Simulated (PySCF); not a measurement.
Structure problem from calculated spectra and properties.

Formula: C12H14.

- UV, first state: lowest singlet excitation: 5.36 eV (231 nm, f = 0.045) [TDDFT PBE0/def2-SVPD]
- Dipole: 0.34 D [PBE0/def2-SVPD]
- UV, strongest line: among the 10 lowest singlet transitions: S5 at 6.28 eV (197 nm, f = 0.142) [TDDFT PBE0/def2-SVPD]
- Couplings: largest of the computed one-bond spin–spin couplings (means over like bonds): 13C–1H +180.6, 13C–1H +175.6, 13C–1H +174.3, 13C–1H +173.6, 13C–1H +172.9, 13C–1H +172.3, 13C–1H +151.7, 13C–1H +145.6 Hz [B3LYP/pcJ-1, spin–dipole term left out]
- 13C NMR: chemical shifts (computed TMS as zero) by class: 134.2 (1 C), 126.7 (1 C), 120.3 (1 C), 117.4 (1 C), 55.9 (1 C), 48.8 (1 C), 45.2 (1 C), 42.7 (1 C), 42.5 (1 C), 32.6 (1 C), 31.9 (1 C), 22.2 (1 C) ppm [GIAO KT2/pcSseg-1]
- 1H NMR: chemical shifts (computed TMS as zero) by class: 5.66 (1 H), 5.32 (1 H), 5.11 (1 H), 2.97 (1 H), 2.97 (1 H), 2.95 (1 H), 2.79 (1 H), 2.76 (1 H), 2.31 (1 H), 2.09 (1 H), 1.83 (1 H), 1.81 (1 H), 1.70 (1 H), 1.61 (1 H) ppm [GIAO KT2/pcSseg-1]
- Polarisability: 127.3 au [PBE0/def2-SVPD]
- Rotational structure: rotational constants A, B, C: 2.216, 0.641, 0.626 GHz [PBE0-D3(BJ)/def2-SVP]
- Triplet: lowest triplet excitation (Tamm–Dancoff): 3.80 eV [TDA PBE0/def2-SVPD]

Gas-phase values; electronic properties from PySCF, density fitting. Levels stand in brackets. NMR shifts are as computed; neighbouring signals can stand in another order in a measured spectrum. One conformer (not necessarily the lowest) at the PBE0-D3(BJ)/def2-SVP geometry, without solvent, vibrations or thermal averaging. NMR values are class means; diastereotopic atoms form classes of their own.

Q: Give a SMILES that accounts for the data.

A: Numbering: `[CH:1]1=[CH:2][C@@H:3]2[C@@H:4]3[C:5]([CH:6]4[CH2:7][CH2:8][CH2:9]4)=[CH:10][C@H:11]1[C@H:12]23`. Its formula, C12H14, gives 6 degrees of unsaturation: 4 rings and 2 π bonds in the structure found. 12 carbons fall into 12 classes; from least to most shielded: fully substituted alkene carbon [C5] (134.2 ppm), alkene CH carbon [C1] (126.7 ppm), alkene CH carbon [C10] (120.3 ppm), alkene CH carbon [C2] (117.4 ppm), sp3 carbon at a ring junction [C11] (55.9 ppm), sp3 carbon at a ring junction [C12] (48.8 ppm), sp3 carbon at a ring junction [C3] (45.2 ppm), sp3 carbon at a ring junction [C4] (42.7 ppm), allylic carbon [C6] (42.5 ppm), four-membered-ring carbon [C7] (32.6 ppm), four-membered-ring carbon [C9] (31.9 ppm), four-membered-ring carbon [C8] (22.2 ppm). Hydrogen classes from least to most shielded: 1 H on an alkene CH carbon, C1 (5.66 ppm), 1 H on an alkene CH carbon, C10 (5.32 ppm), 1 H on an alkene CH carbon, C2 (5.11 ppm), 1 H on an sp3 carbon at a ring junction, C11 (2.97 ppm), 1 H on an sp3 carbon at a ring junction, C4 (2.97 ppm), 1 H on an allylic carbon, C6 (2.95 ppm), 1 H on an sp3 carbon at a ring junction, C3 (2.79 ppm), 1 H on an sp3 carbon at a ring junction, C12 (2.76 ppm), 1 H on a four-membered-ring carbon, C7 (2.31 ppm), 1 H on a four-membered-ring carbon, C7 (2.09 ppm), 1 H on a four-membered-ring carbon, C8 (1.83 ppm), 1 H on a four-membered-ring carbon, C9 (1.81 ppm); 2 more classes are left out. The couplings run between: +180.6 Hz, sp3 carbon at a ring junction [C12] and its hydrogen; +175.6 Hz, sp3 carbon at a ring junction [C3] and its hydrogen; +174.3 Hz, alkene CH carbon [C1] and its hydrogen; +173.6 Hz, alkene CH carbon [C2] and its hydrogen; +172.9 Hz, sp3 carbon at a ring junction [C4] and its hydrogen; +172.3 Hz, alkene CH carbon [C10] and its hydrogen; +151.7 Hz, sp3 carbon at a ring junction [C11] and its hydrogen; +145.6 Hz, four-membered-ring carbon [C9] and its hydrogen. The optimised geometry has point group C1 and is an asymmetric top. Structure: `C1=C[C@@H]2[C@@H]3C(C4CCC4)=C[C@H]1[C@H]23`. Computed isomers that give other values at the same levels: `C#C[C@@H]1C[C@]2(C#CC)C[C@H]1[C@@H]2C` (rotational constant A: 1.708 GHz; this holds for the one conformer computed); `C#C[C@@H](C=C)C1=C[C@H]2CC[C@@H]1C2` (13C chemical shifts (computed TMS as zero) by class: 145.9 (1 C), 135.2 (1 C), 128.4 (1 C), 115.1 (1 C), 77.9 (1 C), 68.8 (1 C), 51.3 (1 C), 48.5 (1 C), 47.5 (1 C), 42.7 (1 C), 29.1 (1 C), 28.2 (1 C) ppm); `c1cc2c(c(C3CCCC3)c1)C2` (rotational constant A: 2.000 GHz; this holds for the one conformer computed). The assignments are read from this structure; whether some other isomer fits the data as well wasn't checked. The mirror image fits equally.

Wall time of the runs with 26 atoms in the input: KT2/pcSseg-1 NMR shielding (2 runs), 61 to 68 s each; TDDFT PBE0/def2-SVPD, 99 s; B3LYP/pcJ-1 indirect spin-spin coupling, 2.6 min; PBE0-D3(BJ)/def2-SVP geometry optimisation (3 runs), 87 s to 6.3 min each. They ran on 2 threads of various AMD EPYC and Intel Xeon processors. Each time covers all that its run computed. The hosts were shared with other jobs, which can slow a run.
